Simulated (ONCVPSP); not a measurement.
## Pseudopotential generation for cerium (Ce): ONCV, BLYP, fully relativistic.

ONCVPSP 4.0.1 was run on this input:

```
# ATOM AND REFERENCE CONFIGURATION
# atsym  z   nc   nv     iexc    psfile
  Ce 58.00    9    5  -106131      upf
#
#   n    l    f
    1    0    2.00
    2    0    2.00
    2    1    6.00
    3    0    2.00
    3    1    6.00
    3    2   10.00
    4    0    2.00
    4    1    6.00
    4    2   10.00
    4    3    1.00
    5    0    2.00
    5    1    6.00
    5    2    1.50
    6    0    1.50
#
# PSEUDOPOTENTIAL AND OPTIMIZATION
# lmax
    3
#
#   l,   rc,      ep,       ncon, nbas, qcut
    0    2.75    0.00    3    8    5.00
    1    1.85    0.00    3    8    4.00
    2    2.65    0.00    4    7    4.20
    3    1.70    0.00    5    9   11.30
#
# LOCAL POTENTIAL
# lloc, lpopt,  rc(5),   dvloc0
    3    5    1.70    0.00
#
# VANDERBILT-KLEINMAN-BYLANDER PROJECTORs
# l, nproj, debl
    0    2    3.50
    1    2    0.30
    2    2    0.90
    3    0    1.30
#
# MODEL CORE CHARGE
# icmod, fcfact, rcfact
    1    0.60    0.00
#
# LOG DERIVATIVE ANALYSIS
# epsh1, epsh2, depsh
   -3.00    5.00    0.02
#
# OUTPUT GRID
# rlmax, drl
    6.00    0.01
#
# TEST CONFIGURATIONS
# ncnf
    4
# nvcnf
#   n    l    f
    5
    4    3    1.00
    5    0    2.00
    5    1    6.00
    5    2    1.00
    6    0    2.00
#
    5
    4    3    1.00
    5    0    2.00
    5    1    6.00
    5    2    1.00
    6    0    1.00
#
    5
    4    3    1.00
    5    0    2.00
    5    1    6.00
    5    2    1.00
    6    0    0.00
#
    5
    4    3    2.00
    5    0    2.00
    5    1    6.00
    5    2    0.00
    6    0    1.00
#
```

Command:

```bash
oncvpspr.x < Ce.dat > Ce.out
```

Resulting log (shortened: citation, most of the input echo, consistency checks and plot data are left out):

```
ONCVPSP  (Optimized Norm-Conservinng Vanderbilt PSeudopotential)
relativistic version 4.0.1

#   n    l    f        energy (Ha)
    1    0    2.00    -1.4788037D+03
    2    0    2.00    -2.3664509D+02
    2    1    6.00    -2.0701212D+02    -2.2343148D+02
    3    0    2.00    -5.0917652D+01
    3    1    6.00    -4.2097022D+01    -4.5322837D+01
    3    2   10.00    -3.1620444D+01    -3.2313235D+01
    4    0    2.00    -1.0265807D+01
    4    1    6.00    -7.4946062D+00    -8.1886700D+00
    4    2   10.00    -3.9636864D+00    -4.0852285D+00
    4    3    1.00    -1.5399824D-01    -1.6613907D-01
    5    0    2.00    -1.4516309D+00
    5    1    6.00    -7.8542632D-01    -8.8618604D-01
    5    2    1.50    -8.5027881D-02    -9.1879703D-02
    6    0    1.50    -1.2258368D-01

Reference configufation results
  iterations    35
  all-electron total energy (Ha)   -8.86591714D+03

Begin loop to  construct optimized pseudo wave functions
and semi-local pseudopoentials for all angular momenta

Calculating optimized projector #   1

 for l=   0

    Fraction of norm inside rc  0.980177
    Optimizing pswf for qcut=   5.00 a_B^-1,  ecut=  12.48 Ha
    Residual kinetic energy error=  7.36D-08 Ha

    Energy error per electron        Cutoff
         Ha          eV             Ha
         0.01000     0.27211        3.00
         0.00100     0.02721        6.75
         0.00010     0.00272        8.60
         0.00001     0.00027       10.12

Calculating optimized projector #   2

 for l=   0

    Fraction of norm inside rc  0.109009
    Optimizing pswf for qcut=   5.00 a_B^-1,  ecut=  12.48 Ha
    Residual kinetic energy error=  1.16D-07 Ha

    Energy error per electron        Cutoff
         Ha          eV             Ha
         0.01000     0.27211        1.88
         0.00100     0.02721        6.27
         0.00010     0.00272        8.46
         0.00001     0.00027       10.16

WARNING wellstate: negative energy specified for n= 6 l=  1
WARNING scattering state with energy  0.25000000
WARNING will be used for the first projector

   Wellstate for l =  1  n =  6 kap= -2
     eigenvalue =   0.2500
     asymptotic potential =   0.7500
     half-point radius =  4.7263

Calculating optimized projector #   1

 for l=   1

    Fraction of norm inside rc  0.587093
    Optimizing pswf for qcut=   3.99 a_B^-1,  ecut=   7.96 Ha
    Residual kinetic energy error=  2.53D-03 Ha

    Energy error per electron        Cutoff
         Ha          eV             Ha
         0.01000     0.27211        3.87
         0.00100     0.02721       17.88
         0.00010     0.00272       67.97

Calculating optimized projector #   2

 for l=   1

    Fraction of norm inside rc  0.110722
    Optimizing pswf for qcut=   3.99 a_B^-1,  ecut=   7.96 Ha
    Residual kinetic energy error=  1.39D-03 Ha

    Energy error per electron        Cutoff
         Ha          eV             Ha
         0.01000     0.27211        3.60
         0.00100     0.02721        8.72
         0.00010     0.00272       28.62
         0.00001     0.00027       87.41

   Wellstate for l =  1  n =  6 kap=  1
     eigenvalue =  -0.5862

Calculating optimized projector #   1

 for l=   1

    Fraction of norm inside rc  0.643351
    Optimizing pswf for qcut=   3.99 a_B^-1,  ecut=   7.96 Ha
    Residual kinetic energy error=  1.96D-03 Ha

    Energy error per electron        Cutoff
         Ha          eV             Ha
         0.01000     0.27211        4.08
         0.00100     0.02721       16.13
         0.00010     0.00272       66.91

Calculating optimized projector #   2

 for l=   1

    Fraction of norm inside rc  0.105040
    Optimizing pswf for qcut=   3.99 a_B^-1,  ecut=   7.96 Ha
    Residual kinetic energy error=  1.06D-03 Ha

    Energy error per electron        Cutoff
         Ha          eV             Ha
         0.01000     0.27211        3.84
         0.00100     0.02721        8.17
         0.00010     0.00272       24.82
         0.00001     0.00027       76.42

   Wellstate for l =  2  n =  6 kap= -3
     eigenvalue =   0.8150
     asymptotic potential =   1.3150
     half-point radius =  4.1919

Calculating optimized projector #   1

 for l=   2

    Fraction of norm inside rc  0.450996
    Optimizing pswf for qcut=   4.20 a_B^-1,  ecut=   8.83 Ha
    Residual kinetic energy error=  9.40D-06 Ha

    Energy error per electron        Cutoff
         Ha          eV             Ha
         0.01000     0.27211        4.32
         0.00100     0.02721        6.12
         0.00010     0.00272        7.50
         0.00001     0.00027        9.30

Calculating optimized projector #   2

 for l=   2

    Fraction of norm inside rc  0.271326
    Optimizing pswf for qcut=   4.20 a_B^-1,  ecut=   8.83 Ha
    Residual kinetic energy error=  9.41D-05 Ha

    Energy error per electron        Cutoff
         Ha          eV             Ha
         0.01000     0.27211        5.33
         0.00100     0.02721        7.25
         0.00010     0.00272        9.05
         0.00001     0.00027       12.92

   Wellstate for l =  2  n =  6 kap=  2
     eigenvalue =   0.8081

Calculating optimized projector #   1

 for l=   2

    Fraction of norm inside rc  0.473244
    Optimizing pswf for qcut=   4.20 a_B^-1,  ecut=   8.83 Ha
    Residual kinetic energy error=  1.46D-05 Ha

    Energy error per electron        Cutoff
         Ha          eV             Ha
         0.01000     0.27211        4.50
         0.00100     0.02721        6.28
         0.00010     0.00272        7.71
         0.00001     0.00027        9.70

Calculating optimized projector #   2

 for l=   2

    Fraction of norm inside rc  0.269419
    Optimizing pswf for qcut=   4.20 a_B^-1,  ecut=   8.83 Ha
    Residual kinetic energy error=  1.21D-04 Ha

    Energy error per electron        Cutoff
         Ha          eV             Ha
         0.01000     0.27211        5.48
         0.00100     0.02721        7.42
         0.00010     0.00272        9.19
         0.00001     0.00027       13.23

Calculating optimized projector #   1

 for l=   3

    Fraction of norm inside rc  0.852581
    Optimizing pswf for qcut=  11.30 a_B^-1,  ecut=  63.81 Ha
    Residual kinetic energy error=  3.75D-06 Ha

    Energy error per electron        Cutoff
         Ha          eV             Ha
         0.01000     0.27211       44.82
         0.00100     0.02721       51.42
         0.00010     0.00272       56.78
         0.00001     0.00027       61.50

Calculating optimized projector #   1

 for l=   3

    Fraction of norm inside rc  0.857956
    Optimizing pswf for qcut=  11.30 a_B^-1,  ecut=  63.81 Ha
    Residual kinetic energy error=  3.45D-06 Ha

    Energy error per electron        Cutoff
         Ha          eV             Ha
         0.01000     0.27211       44.92
         0.00100     0.02721       51.50
         0.00010     0.00272       56.84
         0.00001     0.00027       61.53

Construct Vanderbilt / Kleinmman-Bylander projectors

B matrix Hermiticity error, ll=  0  kap= -1
   1   2    8.8415D-05

  Orthonormal projector coefficients  1.5785E+01  7.3687E-01

B matrix Hermiticity error, ll=  1  kap= -2
   1   2    9.2740D-05

  Orthonormal projector coefficients  1.3324E+01  2.1912E+00

B matrix Hermiticity error, ll=  1  kap=  1
   1   2    1.0407D-04

  Orthonormal projector coefficients  1.3549E+01  2.9749E+00

B matrix Hermiticity error, ll=  2  kap= -3
   1   2    6.0637D-05

  Orthonormal projector coefficients  9.0473E+00  3.4110E-01

B matrix Hermiticity error, ll=  2  kap=  2
   1   2    6.2042D-05

  Orthonormal projector coefficients  9.2116E+00  3.6212E-01

 Orthonormal scalar projector coefficients, l =  1
  1.3388E+01  2.4440E+00  1.6631E-02  2.7032E-03

 Orthonormal spin-orbit projector coefficients, l =  1
 -8.9146E-01  3.3407E-01 -2.0921E-01  9.4439E-02

 Orthonormal scalar projector coefficients, l =  2
  9.1126E+00  3.4920E-01  4.0407E-04  2.9427E-04

 Orthonormal spin-orbit projector coefficients, l =  2
 -9.1987E-02  2.5109E-02 -1.2905E-02  5.6418E-03

 Orthonormal scalar projector coefficients, l =  3

 Orthonormal spin-orbit projector coefficients, l =  3

Model core correction analysis
  based on d2Exc/dn_idn_j

d2excae - all-electron derivatives

   -1.645647D-02   -1.116955D-02   -8.434092D-03   -2.844768D-03
   -9.126217D-04
   -1.117032D-02   -1.958447D-02   -1.674674D-02   -6.114739D-03
   -1.242044D-03
   -8.434685D-03   -1.674452D-02   -1.612687D-02   -7.564033D-03
   -1.287564D-03
   -2.839730D-03   -6.100664D-03   -7.540635D-03   -5.634458D-03
   -1.155269D-03
   -9.060315D-04   -1.228824D-03   -1.260774D-03   -1.125294D-03
   -4.537889D-04

d2excps - pseudofunction derivatives with no core correction

   -7.765017D-02   -3.700627D-02   -1.929468D-02   -4.407100D-03
   -3.274284D-03
   -3.702964D-02   -3.269668D-02   -2.342439D-02   -8.295804D-03
   -2.473831D-03
   -1.930375D-02   -2.341463D-02   -2.335124D-02   -1.089622D-02
   -1.899635D-03
   -4.384136D-03   -8.232678D-03   -1.079137D-02   -7.788848D-03
   -1.612258D-03
   -3.247354D-03   -2.414598D-03   -1.779484D-03   -1.477769D-03
   -6.822571D-04

rms 2nd derivative error    1.508065E-02

Polynomial model core charge

d2excps - pseudofunction derivatives with core correction

   -2.477020D-02   -1.724384D-02   -1.255587D-02   -4.026133D-03
   -1.342378D-03
   -1.724782D-02   -1.955357D-02   -1.837403D-02   -7.601743D-03
   -1.314169D-03
   -1.255875D-02   -1.836371D-02   -2.012784D-02   -1.022420D-02
   -1.542724D-03
   -4.003455D-03   -7.538132D-03   -1.011859D-02   -7.563821D-03
   -1.581096D-03
   -1.312634D-03   -1.254472D-03   -1.421822D-03   -1.445788D-03
   -5.697506D-04

rms 2nd derivative error    2.989603E-03

Pseudoatom total energy  -39.228856

Diagnostic tests using Vanderbilt-Kleinman-Bylander pseudopotentials
  relativistic with J = L +/- 1/2 projectors

   l  kap   rcore       rmatch      e in        delta e    norm test   slope test

   0  -1   2.7584376   2.8421897  -1.4516309   0.0000013   1.0001176   1.0001086
   0  -1   2.7584376   2.8421897  -0.1225837   0.0000016   1.0000219   1.0000008

   1  -2   1.8586449   1.9150774  -0.7854263   0.0001495   1.0001673   1.0005586
   1   1   1.8586449   1.9150774  -0.8861860   0.0001412   1.0000453   1.0002919
   1  -2   1.8586449   1.9150774   0.2500000   0.0001327   1.0002558   1.0002558
   1   1   1.8586449   1.9150774   0.2226738   0.0000813   1.0001905   1.0001905

   2  -3   2.6611863   2.7419856  -0.0850279  -0.0000006   1.0000252   1.0000386
   2   2   2.6611863   2.7419856  -0.0918797   0.0000017   1.0000294   1.0000166
   2  -3   2.6611863   2.7419856   0.8149721   0.0000015   1.0001586   1.0001586
   2   2   2.6611863   2.7419856   0.8049608   0.0000019   1.0001570   1.0001570

   3  -4   1.7093252   1.7612240  -0.1539982  -0.0051717   1.0041791   0.9969694
   3   3   1.7093252   1.7612240  -0.1661391   0.0069692   0.9944039   1.0039235

Diagnostic tests using Vanderbilt-Kleinman-Bylander pseudopotentials
  relativistic with scalar and spin-orbit non-local projectors

   l  kap   rcore       rmatch      e in        delta e    norm test   slope test

   0  -1   2.7584376   2.8421897  -1.4516309   0.0000013   1.0001176   1.0001086
   0  -1   2.7584376   2.8421897  -0.1225837   0.0000016   1.0000219   1.0000008

   1  -2   1.8586449   1.9150774  -0.7854263  -0.0003950   1.0002099   0.9993344
   1   1   1.8586449   1.9150774  -0.8861860  -0.0004663   1.0001815   0.9993862
   1  -2   1.8586449   1.9150774   0.2500000  -0.0009737   1.0003593   1.0003593
   1   1   1.8586449   1.9150774   0.2226738  -0.0010493   1.0002834   1.0002834

   2  -3   2.6611863   2.7419856  -0.0850279  -0.0000493   0.9999782   0.9991538
   2   2   2.6611863   2.7419856  -0.0918797  -0.0000501   0.9999926   0.9992210
   2  -3   2.6611863   2.7419856   0.8149721  -0.0001720   1.0001723   1.0001723
   2   2   2.6611863   2.7419856   0.8049608  -0.0001725   1.0001683   1.0001683

   3  -4   1.7093252   1.7612240  -0.1539982  -0.0051717   1.0041791   0.9969694
   3   3   1.7093252   1.7612240  -0.1661391   0.0069692   0.9944039   1.0039235

Ghost test for J = L + 1/2

 Testing for bound ghosts
   n   l    E NL Schr. Eq   E Basis Diag.   E Cutoff

       0                       -8.007812     34.88  WARNING - GHOST(-)
   1   0       -1.451630       -1.450709     34.88
   2   0       -0.122582       -0.112793     34.88

       1                       -1.170057     87.53  WARNING - GHOST(-)
   2   1       -0.785277       -0.784953     87.53

   3   2       -0.085028       -0.081288     36.36

 Testing for highly-localized positive-energy ghosts
       l    <radius>/rc     E Basis Diag.   E Cutoff

       2        0.981800        3.383087     36.36  WARNING - GHOST(+)

Ghost test for J = L - 1/2

 Testing for bound ghosts
   n   l    E NL Schr. Eq   E Basis Diag.   E Cutoff

       0                       -8.007812     34.88  WARNING - GHOST(-)
   1   0       -1.451630       -1.450709     34.88
   2   0       -0.122582       -0.112793     34.88

   2   1       -0.886045       -0.885885     87.53

   3   2       -0.091878       -0.088580     36.36

 Testing for highly-localized positive-energy ghosts
       l    <radius>/rc     E Basis Diag.   E Cutoff

       1        0.264511       -0.401524     87.53  WARNING - GHOST(+)

       2        0.716355        3.508822     36.36  WARNING - GHOST(+)

Test configuration 0

   n   l kap    f        eae           eps        diff
   1   0  -1  2.0000-1478.80370817
   2   0  -1  2.0000 -236.64509338
   2   1  -2  4.0000 -207.01211564
   2   1   1  2.0000 -223.43147707
   3   0  -1  2.0000  -50.91765175
   3   1  -2  4.0000  -42.09702223
   3   1   1  2.0000  -45.32283693
   3   2  -3  6.0000  -31.62044387
   3   2   2  4.0000  -32.31323517
   4   0  -1  2.0000  -10.26580698
   4   1  -2  4.0000   -7.49460623
   4   1   1  2.0000   -8.18866998
   4   2  -3  6.0000   -3.96368637
   4   2   2  4.0000   -4.08522855
   4   3  -4  0.5714   -0.15399824   -0.15916990   -5.17E-03
   4   3   3  0.4286   -0.16613907   -0.15916990    6.97E-03
   5   0  -1  2.0000   -1.45163094   -1.45162962    1.32E-06
   5   1  -2  4.0000   -0.78542632   -0.78527682    1.49E-04
   5   1   1  2.0000   -0.88618604   -0.88604482    1.41E-04
   5   2  -3  0.9000   -0.08502788   -0.08502848   -6.00E-07
   5   2   2  0.6000   -0.09187970   -0.09187803    1.67E-06
   6   0  -1  1.5000   -0.12258368   -0.12258212    1.56E-06

    Total energies and differences
      AE_ref= -8.86591714E+03  AE_tst= -8.86591714E+03  dif=  0.00E+00
      PS_ref= -3.92288559E+01  PS_tst= -3.92288559E+01  dif= -8.53E-14
      PSP excitation error=  8.53E-14

Test configuration 1

   n   l kap    f        eae           eps        diff
   1   0  -1  2.0000-1478.83330271
   2   0  -1  2.0000 -236.67630581
   2   1  -2  4.0000 -207.04327235
   2   1   1  2.0000 -223.46257505
   3   0  -1  2.0000  -50.94836064
   3   1  -2  4.0000  -42.12772837
   3   1   1  2.0000  -45.35355904
   3   2  -3  6.0000  -31.65130097
   3   2   2  4.0000  -32.34410255
   4   0  -1  2.0000  -10.29633870
   4   1  -2  4.0000   -7.52518394
   4   1   1  2.0000   -8.21922888
   4   2  -3  6.0000   -3.99440189
   4   2   2  4.0000   -4.11593300
   4   3  -4  0.5714   -0.18389813   -0.18709284   -3.19E-03
   4   3   3  0.4286   -0.19609191   -0.18709284    9.00E-03
   5   0  -1  2.0000   -1.48140619   -1.48030411    1.10E-03
   5   1  -2  4.0000   -0.81289805   -0.81268349    2.15E-04
   5   1   1  2.0000   -0.91439778   -0.91404779    3.50E-04
   5   2  -3  0.6000   -0.10253959   -0.10275841   -2.19E-04
   5   2   2  0.4000   -0.10989513   -0.11011218   -2.17E-04
   6   0  -1  2.0000   -0.13189306   -0.13181925    7.38E-05

    Total energies and differences
      AE_ref= -8.86591714E+03  AE_tst= -8.86593250E+03  dif= -1.54E-02
      PS_ref= -3.92288559E+01  PS_tst= -3.92441455E+01  dif= -1.53E-02
      PSP excitation error= -6.83E-05

Test configuration 2

   n   l kap    f        eae           eps        diff
   1   0  -1  2.0000-1479.05407942
   2   0  -1  2.0000 -236.89612391
   2   1  -2  4.0000 -207.26312829
   2   1   1  2.0000 -223.68247161
   3   0  -1  2.0000  -51.16797059
   3   1  -2  4.0000  -42.34733789
   3   1   1  2.0000  -45.57318291
   3   2  -3  6.0000  -31.87090122
   3   2   2  4.0000  -32.56370602
   4   0  -1  2.0000  -10.51578296
   4   1  -2  4.0000   -7.74459662
   4   1   1  2.0000   -8.43865646
   4   2  -3  6.0000   -4.21372142
   4   2   2  4.0000   -4.33526178
   4   3  -4  0.5714   -0.40237346   -0.40696996   -4.60E-03
   4   3   3  0.4286   -0.41461546   -0.40696996    7.65E-03
   5   0  -1  2.0000   -1.69970486   -1.69938622    3.19E-04
   5   1  -2  4.0000   -1.03018635   -1.02998120    2.05E-04
   5   1   1  2.0000   -1.13205555   -1.13181199    2.44E-04
   5   2  -3  0.6000   -0.30619606   -0.30624702   -5.10E-05
   5   2   2  0.4000   -0.31450816   -0.31455467   -4.65E-05
   6   0  -1  1.0000   -0.31154432   -0.31150017    4.41E-05

    Total energies and differences
      AE_ref= -8.86591714E+03  AE_tst= -8.86571280E+03  dif=  2.04E-01
      PS_ref= -3.92288559E+01  PS_tst= -3.90245158E+01  dif=  2.04E-01
      PSP excitation error= -4.05E-07

Test configuration 3

   n   l kap    f        eae           eps        diff
   1   0  -1  2.0000-1479.31341370
   2   0  -1  2.0000 -237.15406474
   2   1  -2  4.0000 -207.52112388
   2   1   1  2.0000 -223.94052777
   3   0  -1  2.0000  -51.42542005
   3   1  -2  4.0000  -42.60478439
   3   1   1  2.0000  -45.83066133
   3   2  -3  6.0000  -32.12836661
   3   2   2  4.0000  -32.82117997
   4   0  -1  2.0000  -10.77273783
   4   1  -2  4.0000   -8.00147398
   4   1   1  2.0000   -8.69557384
   4   2  -3  6.0000   -4.47041497
   4   2   2  4.0000   -4.59197601
   4   3  -4  0.5714   -0.65724612   -0.66409730   -6.85E-03
   4   3   3  0.4286   -0.66957435   -0.66409730    5.48E-03
   5   0  -1  2.0000   -1.95365570   -1.95473025   -1.07E-03
   5   1  -2  4.0000   -1.28156402   -1.28148904    7.50E-05
   5   1   1  2.0000   -1.38431379   -1.38436213   -4.83E-05
   5   2  -3  0.6000   -0.53903118   -0.53886912    1.62E-04
   5   2   2  0.4000   -0.54841056   -0.54824528    1.65E-04
   6   0  -1  0.0000   -0.51108336   -0.51108336    0.00E+00

    Total energies and differences
      AE_ref= -8.86591714E+03  AE_tst= -8.86530278E+03  dif=  6.14E-01
      PS_ref= -3.92288559E+01  PS_tst= -3.86144683E+01  dif=  6.14E-01
      PSP excitation error= -2.94E-05

Test configuration 4

psatom_r: WARNING lschvkbb convergence error n,l,kap,iter=   4   3  -4

2
ea(ii),et,emin,emax -1.941073E-01 -1.746965E-01 -1.746965E-01 -1.746965E-01

psatom_r: WARNING lschvkbb convergence error n,l,kap,iter=   2   1  -2

2
ea(ii),et,emin,emax -9.161311E-01 -1.007744E+00 -1.007744E+00 -1.007744E+00

psatom_r: WARNING lschvkbb convergence error n,l,kap,iter=   4   3  -4

3
ea(ii),et,emin,emax -1.941073E-01 -1.746965E-01 -1.746965E-01 -1.746965E-01

psatom_r: WARNING lschvkbb convergence error n,l,kap,iter=   1   0  -1

3
ea(ii),et,emin,emax -1.523899E+00 -1.676288E+00 -1.676288E+00 -1.676288E+00

psatom_r: WARNING lschvkbb convergence error n,l,kap,iter=   2   1  -2

3
ea(ii),et,emin,emax -9.161311E-01 -1.007744E+00 -1.007744E+00 -1.007744E+00

psatom_r: WARNING lschvkbb convergence error n,l,kap,iter=   2   0  -1

3
ea(ii),et,emin,emax -2.782904E-01 -3.061194E-01 -3.061194E-01 -3.061194E-01
run_config_r: WARNING for fully non-local PS atom,
 WARNING no output for configuration 5
```

Note: ghosts flagged at negative energy: s at -217.9 eV, p3/2 at -31.8 eV, p1/2 at -10.9 eV; GHOST(+) flagged for d5/2 at 92.1 eV, d3/2 at 95.5 eV. A true bound ghost makes a file unfit for plane-wave use.

The run took about 7.2 s on one core of a shared server CPU.
